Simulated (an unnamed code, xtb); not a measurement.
One start relaxed at several levels (xtb for GFN2-xTB, else the unnamed code in def2-TZVP with def2 ECPs; the unnamed code runs restricted): O3Zr, start arrangement: zigzag chain, atoms in the order O-O-Zr-O.

```xyz
4

O     -0.8359    -2.2260    -1.5664
O     -0.3163    -0.2165    -1.0045
Zr     0.3163     0.2165     1.0045
O      0.8359     2.2260     1.5664
```
Charge 0, spin multiplicity 1.

The start has about Cs symmetry, which a relaxation tends to keep; saddle points are then followed down their imaginary modes, and whether a run stops on one can hang on numerical noise. Bonds are judged by distance (1.2 times the sum of covalent radii, 1.32 for bridging hydrogen, 1.5 where pieces are held stiffly; atoms across a flat four-ring of two O, N, S or halogen bridges, and doubly bridged s-block atoms, are not joined).

| level | first stationary point | lowering from it (kcal/mol) | final structure | point group | O–O bonds (Å) | O–Zr bonds (Å) | lowest mode (cm⁻¹) | rough cost (core-s, shared machine) |
|---|---|---|---|---|---|---|---|---|
| GFN2-xTB | first-order saddle, 155i cm⁻¹ | 10.8 | three-dimensional, 4 bonds (1 O with 1 neighbour, 2 O with 2 neighbours, 1 Zr with 3 neighbours) | Cs | 1.470 | 1.765 to 1.865 | 160 | - |
| B3LYP (VWN5)-D3(BJ) | first-order saddle, 187i cm⁻¹ | 16.4 | three-dimensional, 4 bonds (1 O with 1 neighbour, 2 O with 2 neighbours, 1 Zr with 3 neighbours) | Cs | 1.493 | 1.763 to 1.966 | 191 | 200 |

Spin–orbit coupling is left out, which matters for heavy atoms. The multiplicity was held at 1; other spin states were not compared, and one may lie lower.
